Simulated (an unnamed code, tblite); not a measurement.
Two members of one family (Series Cp2ZrX2), computed with the unnamed code in the gas phase; def2 core potentials for Zr, no spin–orbit coupling. Binding counts from free atoms in the multiplicity of their measured ground term, without zero-point energy. Singlets are spin-restricted. Names give formal oxidation states. A dash marks a value that wasn't run or was left out as unsound. The structures are stationary points that may keep the symmetry of their start.

First: ZrCp2(CCH)2 (singlet, charge 0, PBE-D4/def2-SVP geometry).

Cartesian coordinates in Å:
```
Zr 0.155 -0.028 0.048
C -1.582 -0.937 -1.535
C -1.015 -2.066 -0.879
C 0.350 -2.175 -1.291
C 0.624 -1.115 -2.196
C -0.567 -0.337 -2.339
H -2.619 -0.592 -1.442
H -1.525 -2.731 -0.170
H 1.064 -2.930 -0.942
H 1.586 -0.909 -2.678
H -0.678 0.557 -2.965
C -1.527 1.821 0.207
C -0.293 2.408 0.604
C 0.116 1.790 1.824
C -0.879 0.840 2.197
C -1.890 0.846 1.193
H -2.107 2.084 -0.687
H 0.266 3.174 0.056
H 1.049 1.992 2.364
H -0.853 0.199 3.084
H -2.797 0.229 1.191
C 0.873 -1.449 1.588
C 1.355 -2.224 2.430
H 1.781 -2.897 3.163
C 2.006 0.978 -0.638
C 3.082 1.508 -0.956
H 4.024 1.965 -1.231
```

```tsv
level	HOMO (eV)	LUMO (eV)	gap (eV)	binding per atom (eV)
PBE-D4/def2-SVP	-5.66	-2.72	2.94	–
PBE-D4/def2-TZVP	-5.70	-2.80	2.90	–
r2SCAN-D4/def2-TZVP	-5.87	-2.66	3.21	–
PBE0-D4/def2-SVP	-6.71	-1.95	4.76	5.20
PBE0-D4/def2-TZVP	-6.70	-1.99	4.71	5.14
```

Metal–donor distances: 12 × C 2.22 to 2.54 Å.

Second: ZrCp2(SeMe)2 (singlet, charge 0, PBE-D4/def2-SVP geometry).

```xyz
31

Zr   -0.443    0.206    0.137
C    -2.042    0.723    2.033
C    -2.786    0.101    0.986
C    -2.801    0.991   -0.132
C    -2.056    2.156    0.221
C    -1.584    1.987    1.559
H    -1.864    0.306    3.032
H    -3.274   -0.880    1.042
H    -3.314    0.821   -1.085
H    -1.880    3.028   -0.419
H    -0.971    2.700    2.122
C     1.070   -1.248   -1.278
C     0.474   -0.309   -2.171
C    -0.926   -0.559   -2.202
C    -1.194   -1.675   -1.345
C     0.039   -2.104   -0.784
H     2.136   -1.315   -1.033
H     0.994    0.480   -2.728
H    -1.660   -0.011   -2.804
H    -2.175   -2.132   -1.165
H     0.166   -2.938   -0.084
Se    1.117    2.313   -0.164
C     2.891    1.646   -0.723
H     3.276    0.921    0.018
H     3.571    2.517   -0.762
H     2.855    1.175   -1.723
Se    0.563   -0.893    2.321
C     2.216   -1.861    1.834
H     2.002   -2.730    1.183
H     2.664   -2.226    2.777
H     2.935   -1.187    1.335
```

Q: Estimate the same table for the second.

A: 
```
              level  HOMO (eV)  LUMO (eV)  gap (eV)  binding per atom (eV)
    PBE-D4/def2-SVP      -4.47      -2.19      2.29                      –
   PBE-D4/def2-TZVP      -4.58      -2.27      2.31                      –
r2SCAN-D4/def2-TZVP      -4.78      -2.17      2.61                      –
   PBE0-D4/def2-SVP      -5.44      -1.49      3.96                   4.72
  PBE0-D4/def2-TZVP      -5.51      -1.53      3.98                   4.67
```

Metal–donor distances: 10 × C 2.49 to 2.55 Å, 2 × Se 2.64 Å. The relaxed triplet lies at 1.69 eV (PBE-D4/def2-TZVP) to 1.75 eV (r2SCAN-D4/def2-TZVP) from the singlet.

Cost: 49 timed runs behind this (inputs of 27 to 31 atoms), on 1 to 4 threads of AMD EPYC 7R13 or Arm Neoverse V2, plus one NVIDIA H100 GPU for 29 of the runs. For example: PBE-D4/def2-SVP single point in the unnamed code (5 runs), 9 to 52 s each on 2 to 4 threads, plus one NVIDIA H100 GPU for one of the runs; PBE0-D4/def2-TZVP single point in the unnamed code (5 runs), 16 to 74 s each on 2 to 4 threads, plus one NVIDIA H100 GPU for 4 of the runs; r2SCAN-D4/def2-TZVP single point in the unnamed code (5 runs), 23 to 39 s each on 2 to 4 threads, plus one NVIDIA H100 GPU for 4 of the runs; PBE-D4/def2-SVP relaxation in the unnamed code (2 runs), 36 s to 2.4 min each on 2 to 4 threads, plus one NVIDIA H100 GPU for one of the runs. This isn't a like-for-like benchmark. The hosts and some GPUs were shared with other jobs. The unnamed code was a development build.
